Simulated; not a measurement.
Basis sets compared for MoO2(CH3)2 (C2H6MoO2). Total charge 0; singlet. Geometry r2SCAN-D4/def2-SVP. The program on 4 threads of Arm Neoverse V2 on a shared host; times are rough, and most runs start from earlier orbitals.

Cartesian coordinates in Å:
```
Mo 0.632 0.372 0.298
O 1.862 1.075 -0.617
O 0.947 0.578 1.943
C 0.578 -1.682 -0.121
H 1.545 -2.176 0.066
H 0.319 -1.811 -1.188
H -0.191 -2.157 0.513
C -1.176 1.330 -0.161
H -1.986 0.827 0.397
H -1.360 1.247 -1.247
H -1.170 2.397 0.116
```

In the def2 sets Mo takes a core potential, while STO-3G treats all electrons; there is no spin–orbit coupling.

STO-3G and 6-31G are all-electron sets without relativity, so their totals don't compare with the def2 sets.

Binding counts from free atoms (Mo septet, O triplet, C triplet, H doublet) in the same basis, without a counterpoise term.

| level | functions | energy (Eh) | HOMO (eV) | LUMO (eV) | binding per atom (eV) | wall time |
| --- | --- | --- | --- | --- | --- | --- |
| HF/STO-3G | 53 | -4162.0247 | -9.17 | 4.62 | 3.27 | 0.3 s |
| HF/def2-TZVP | 200 | -296.5695 | -11.94 | 0.76 | 2.44 | 1.9 s |
| PBE-D4/def2-SVP | 117 | -298.1679 | -7.22 | -3.52 | 4.31 | 1.1 s |
| PBE-D4/def2-TZVP | 200 | -298.4611 | -7.26 | -3.58 | 4.27 | 1.9 s |
| r2SCAN-D4/def2-TZVP (with forces) | 200 | -298.5991 | -7.56 | -3.51 | 4.11 | 4.5 s |
| PBE0-D4/def2-SVP | 117 | -298.0991 | -8.66 | -2.81 | 4.07 | 1.4 s |
| PBE0-D4/def2-TZVP | 200 | -298.3917 | -8.63 | -2.80 | 4.04 | 2.6 s |

Estimate the rows for PBE-D4/def2-TZVPD, r2SCAN-D4/def2-TZVPD, PBE0-D4/def2-TZVPD.


| level | functions | energy (Eh) | HOMO (eV) | LUMO (eV) | binding per atom (eV) | wall time |
| --- | --- | --- | --- | --- | --- | --- |
| PBE-D4/def2-TZVPD | 248 | -298.4631 | -7.28 | -3.60 | 4.27 | 2.7 s |
| r2SCAN-D4/def2-TZVPD | 248 | -298.6012 | -7.56 | -3.51 | 4.12 | 5.5 s |
| PBE0-D4/def2-TZVPD | 248 | -298.3938 | -8.64 | -2.81 | 4.04 | 3.5 s |
